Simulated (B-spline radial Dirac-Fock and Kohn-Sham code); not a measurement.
# Diagram lines of Lr⁸⁵⁺

System: Lr⁸⁵⁺, configuration [Ne] 3s2 3p6.

The run's input, task.json:

```json
{"items": [{
  "Z": 103,
  "q": 85,
  "cfg": [[1, 0, 2], [2, 0, 2], [2, 1, 6], [3, 0, 2], [3, 1, 6]],
  "A": 266,
  "rrms": 5.9465,
  "do": ["binding"]
}]}
```

Launch: `python xray_run.py task.json out`

Level of theory: Dirac-Fock (average of configuration) total-energy differences with a finite nucleus, the Breit interaction including its frequency dependence, and self-energy and vacuum-polarisation corrections; an atomic code on a B-spline grid. A line energy is the difference of two single-hole energies; the list is a selection of electric-dipole transitions between resolved j subshells. Correlation energy is missing from these numbers.

```
       line  energy (keV)  wavelength (Å)
 Kβ1 (K-M3)       148.455        0.083516
 Kβ3 (K-M2)       146.611        0.084567
 Kα1 (K-L3)       130.887        0.094726
 Kα2 (K-L2)       124.035        0.099959
Lβ3 (L1-M3)        25.332         0.48943
Lβ4 (L1-M2)        23.488         0.52786
 Lη (L2-M1)        22.206         0.55835
 Lℓ (L3-M1)        15.353         0.80756
```

Values without a named source are computed, but for edge energies of neutral atoms, which are taken from tables.
